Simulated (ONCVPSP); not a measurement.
Building the ONCV potential for bismuth (PBE, scalar-relativistic).

```
Element                 : Bi
Generator               : ONCVPSP 4.0.1
Type                    : optimised norm-conserving Vanderbilt (ONCV)
Functional              : PBE
Relativity              : scalar-relativistic
Frozen core             : [Xe] 4f14 5d10
Valence charge          : 5
Reference configuration : 6s2 6p3
Partial waves           : 6s: rc 1.45 bohr, ncon 4, nbas 7, qcut 4.4 1/bohr, local; 6p: rc 2.65 bohr, ncon 4, nbas 6, qcut 3.5 1/bohr, 2 projectors, debl 0.5 Ha
Local potential         : the s channel
Core correction         : polynomial model core, fcfact 0.35
```

Q: Does this generation succeed?

A: No. ONCVPSP 4.0.1 stopped with "test_data: must have ncon+3 <= nbas <= ncon+5, l= 1": the input breaks a rule of the program on the basis size: nbas must lie between ncon + 3 and ncon + 5.

Run time: the ONCVPSP run behind this lasted 0.01 s of wall time on one thread (processor not recorded).
